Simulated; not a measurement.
Reactions of CH7BClNSi (`BN[SiH](C)Cl`).

Computed with an electronic-structure code on PBE0-D4/def2-TZVP structures; ΔE is electronic, products minus reactants. CBS: MP2 limit from def2 TZ/QZ plus the TZ coupled-cluster correction, frozen cores. This one scheme is used for every species. Functionals use def2-TZVPP. No spin–orbit coupling; open shells (•) take unrestricted orbitals. For Ge outer-core shells are correlated without core-valence functions, which leaves a few kJ/mol of doubt a bond. Scalar relativity is left out up to krypton. Each species was taken in one conformer, which may not be the lowest.

```csv
reaction,HF/CBS(def2) (eV),B2PLYP (eV),PBE-D4 (eV),ωB97X-V (eV)
`BN[SiH](C)Cl` + `N[SiH2][GeH2][NH2]` → `BN[SiH2]Cl` + `C[SiH](N)[GeH2][NH2]`,0.06,0.03,0.05,0.04
`BN[SiH](C)Cl` + NH₃ → `C[SiH](N)Cl` + `BN`,-0.15,-0.15,-0.14,-0.13
`BN[SiH](C)Cl` + CH₃OH → `CO[SiH](C)Cl` + `BN`,-0.63,-0.61,-0.56,-0.59
`BN[SiH](C)Cl` → `N[SiH2]CBCl`,1.45,1.38,1.28,1.35
`BN[SiH](C)Cl` + CH₄ → `BN[SiH](C)C` + HCl,1.30,1.21,1.15,1.19
`BN[SiH](C)Cl` → `BN` + `C[Si]Cl`,2.51,2.44,2.38,2.64
`BN[SiH](C)Cl` + `BS` → `BS[SiH](C)Cl` + `BN`,0.12,0.00,-0.13,-0.02
`BN[SiH](C)Cl` → `BN[SiH2]Cl` + `[CH2]` (triplet),3.46,4.94,5.14,5.16
`BN[SiH](C)Cl` → `BNC` + `[SiH]Cl`,3.28,3.29,3.25,3.49
`BN[SiH](C)Cl` → `B[NH]`• + `C[SiH]Cl`•,4.09,4.94,4.69,5.12
```

Q: Give the CCSD(T)/CBS values in the same order. (Best estimate.)

A: The calculation gave: 0.03, -0.09, -0.56, 1.37, 1.18, 2.56, -0.03, 5.07, 3.43, 5.22 eV.

Largest T1 diagnostic: 0.030, for `B[NH]`•, so its coupled-cluster energy is less sure.

Wall-clock times of runs on species here (2 to 15 atoms): PBE-D4/def2-TZVPP single point (21 runs), 0.25 to 3.7 s each on 2 to 4 threads, plus one NVIDIA H100 GPU for one of the runs; PBE0-D4/def2-TZVP vibrational analysis (17 runs), 1.5 s to 3.4 min each on 2 to 4 threads, plus one NVIDIA H100 GPU for one of the runs. They ran on various AMD EPYC, Arm Neoverse and Intel Xeon processors (where recorded). Some hosts and some GPUs were shared with other jobs. The program was a development build.
